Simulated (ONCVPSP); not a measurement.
# Building the ONCV potential for Ru (PBE, scalar-relativistic).

ONCVPSP 4.0.1 input, shortened (lines: element, Z, core and valence counts, functional; n l f; lmax; l rc ep ncon nbas qcut; lloc lpopt rc5 dvloc0; l nproj debl; icmod fcfact rcfact), PBE, scalar-relativistic:

```
  Ru 44.00    6    4        4      upf
    1    0    2.00
    2    0    2.00
    2    1    6.00
    3    0    2.00
    3    1    6.00
    3    2   10.00
    4    0    2.00
    4    1    6.00
    4    2    7.00
    5    1    1.00
    2
    0    1.15    0.00    4    7    7.30
    1    1.60    0.00    4    9    6.70
    2    1.50    0.00    4    7    6.10
    4    2    0.90   -1.00
    0    2    2.40
    1    2    2.60
    2    2    2.10
    4    0.60    0.00
```

In the s channel the program set the typed energies aside and used -2.866, 0.250 Ha.

All-electron outer shells of the reference configuration (PBE, scalar-relativistic, ld1.x):

```
shell  level (eV)  outermost node (bohr)  outermost maximum (bohr)
   3d     -274.68                      –                      0.30
   4s      -77.99                   0.48                      0.92
   4p      -48.05                   0.49                      0.98
   4d       -6.76                   0.48                      1.21
   5p       -1.72                   1.41                      3.77
```

Estimate the cutoffs (Ha) at which the residual kinetic energy of the hardest occupied pseudo-wave falls to 1 and 0.1 mHa per electron.

48 Ha and 90 Ha.

Does the potential have ghost states?

No bound ghost flagged; GHOST(+) flagged for s at 316.3 eV.

Which valence shell sets the plane-wave cutoff?

4s: 48 Ha for 1 mHa per electron, against 38 Ha for 4d.

Its largest configuration-test error is -1.0 meV (4s2 4p6 4d6 5p0). 1 of 4 tests not solved or not reliable.

Run time: the ONCVPSP run behind this took 7.8 s on one thread (processor not recorded).
